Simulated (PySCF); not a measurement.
**Adding and removing an electron: BAt**

PBE0; PySCF, scalar-relativistic core potentials, basis sets B cc-pVDZ, At cc-pVDZ-PP with ECP60. Neutral (UKS): singlet (closed shell), Re = 2.243 Å, ωe = 544 cm⁻¹, De = 3.42 eV, HOMO -7.09 eV, LUMO -2.29 eV.

BAt⁺ (UKS): doublet (σ ↑), Re = 2.062 Å, ωe = 731 cm⁻¹. The energies at the minima are -287.21320 hartree for BAt and -286.88414 for BAt⁺.

(1) Work out the adiabatic ionisation energy, without and with harmonic zero-point energies (1 hartree = 27.2114 eV, 1 eV = 8065.5 cm⁻¹), and the change of the bond length.

These are scalar-relativistic numbers at best; spin–orbit coupling would shift them, the dissociation energy most. States were picked by a PBE0 search and need not be the measured ground states.

Answers

(1) At PBE0: 0.32906 hartree = 8.954 eV between the minima; the zero-point term (731.0 − 544.0)/2 cm⁻¹ = +0.012 eV makes it 8.966 eV. Re changes by -18.1 pm against the neutral. Minus the HOMO energy is 7.09 eV, -1.86 eV from the value between the minima; self-interaction puts the Kohn–Sham level too high, less so with exact exchange. The electron leaves a σ orbital, and the shorter bond of the ion fits an antibonding orbital, or a change in how ionic the bond is.
